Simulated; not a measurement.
Results of a calculation; reference values are marked as such.
Ionisation ladder of calcium, from Ca to Ca8+. Each ion is in the ground configuration listed by NIST, and IE = E(next ion) - E(this ion). Code: a radial shooting solver on a logarithmic mesh with Libxc functionals. Model: scalar-relativistic Kohn-Sham, PBEsol, spin-polarised, spherical densities, finite nucleus; open shells are filled with parallel spins first; Fermi nuclear charge, rms radius 3.4776 fm.

species,configuration,E (hartree),"IE, Delta-SCF (eV)",-e(HOMO) (eV),HOMO,<r> HOMO (bohr),"IE, NIST (eV)",kind,error (eV)
Ca,[Ar] 4s2,-679.46720,6.044,3.765,4s,4.01,6.113,exp.,-0.070
Ca+,[Ar] 4s1,-679.24510,11.943,9.360,4s up,3.57,11.872,exp.,+0.071
Ca2+,[Ar],-678.80620,50.843,42.987,3p,1.26,50.913,exp.,-0.070
Ca3+,[Ne] 3s2 3p5,-676.93776,67.136,58.865,3p down,1.21,67.273,semi-emp.,-0.138
Ca4+,[Ne] 3s2 3p4,-674.47057,84.017,75.523,3p down,1.17,84.3,semi-emp.,-0.323
Ca5+,[Ne] 3s2 3p3,-671.38302,107.80,98.211,3p up,1.11,108.8,semi-emp.,-1.0
Ca6+,[Ne] 3s2 3p2,-667.42149,127.40,117.52,3p up,1.08,127.2,semi-emp.,+0.2
Ca7+,[Ne] 3s2 3p1,-662.73977,147.33,137.36,3p up,1.05,147.2,exp.,+0.1
Ca8+,[Ne] 3s2,-657.32538,188.15,178.57,3s,0.999,188.5,semi-emp.,-0.4

Reference values: NIST Atomic Spectra Database (exp. = measured, semi-emp. = semi-empirical, theory = theoretical value adopted there). Errors are taken from the NIST values before rounding. The ionisation energy per charge of the ion left behind rises most, in proportion, at Ca2+ ([Ar]), from 5.972 to 16.948 eV. Against the entries that are not theoretical the mean signed error is -0.2 % and the largest -1.1 %. Open shells are spherical and high-spin; term and fine-structure splittings are not resolved.

Time and hardware: 10 timed runs behind this needed 0.09 to 4.3 s of wall time each (median 0.1 s), on one thread (processor not recorded).
